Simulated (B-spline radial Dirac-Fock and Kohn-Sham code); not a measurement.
ΔSCF core binding energies without Breit or QED terms, calculated with a radial finite-basis atomic code.

A sound run for berkelium as Bk⁷⁺, [Rn] 5f4: The ground state converged in 10 iterations, with total energy -32173.04196 Ha, virial ratio 1.79352 and highest orbital energy -109.99 eV. ΔSCF binding energies: K (1s) 132554.8 eV, L3 (2p3/2) 19623.4 eV, M5 (3d5/2) 4257.3 eV.

A second run, with one unsound setting: The ground state converged in 10 iterations, with total energy -32167.63311 Ha, virial ratio 1.79349 and highest orbital energy -110.67 eV. ΔSCF binding energies: K (1s) 132553.1 eV, L3 (2p3/2) 19626.5 eV, M5 (3d5/2) 4260.8 eV.

```
iter   energy (Ha)        error
   1   -32146.32828952  4.44e+00
   2   -32163.91294693  5.91e-01
   3   -32167.30217928  1.70e-01
   4   -32167.59539478  6.21e-02
   5   -32167.62899392  2.18e-02
   6   -32167.63275086  5.20e-03
   7   -32167.63310768  4.51e-04
   8   -32167.63310961  8.47e-05
   9   -32167.63310970  2.17e-06
  10   -32167.63310970  2.67e-07
```

Q: Which fault fits the second run best?
A. tolerance below the noise
B. spline order too low
C. too few iterations
D. unbound anion

A: B. The input had order = 3: order is too low for an accurate radial basis.
